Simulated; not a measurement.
CsI, septet, at the geometry of the source list (a higher spin typed on purpose: for a closed-shell molecule this is an excited state) (core potentials on Cs, I).

The input:
Input:
```yaml
crystal:
  periodic: [false, false, false]
  atoms:
    - {symbol: Cs, position_ang: [-1.12140000, -0.79660000, -0.95550000]}
    - {symbol: I, position_ang: [1.12140000, 0.79660000, 0.95550000]}
basis:
  gaussian:
    orbitals: def2-SVP
hamiltonian:
  xc: hf
magnetization: {spin_polarized: true, initial_magnetization: 6}
```

Question: What total energy does the program with HF/def2-SVP give?

Answer: -315.8661 Eh

Question: Predict the <S^2> from HF/def2-SVP.

Answer: 12.001

Question: What is the computed number of basis functions (HF/def2-SVP)?

Answer: 50
